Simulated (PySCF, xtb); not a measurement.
C2H4BFO2, SMILES [C@H]1(COB1F)O.

GFN2-xTB run with xtb 6.7.1 at its own geometry gives an orbital gap of 5.26 eV and a dipole moment of 1.64 D.

The structure is a stationary point at PBE0-D3(BJ)/def2-SVP. The structure was generated by enumeration; whether it is a known compound was not checked. The values are those of a single conformer.

### Question
What does PBE0/def2-TZVP run with PySCF give? (An estimate is asked for; the answer gives what the named calculation found.)

### Answer
gap 7.69 eV (levels -7.96 and -0.27 eV), dipole 1.16 D.
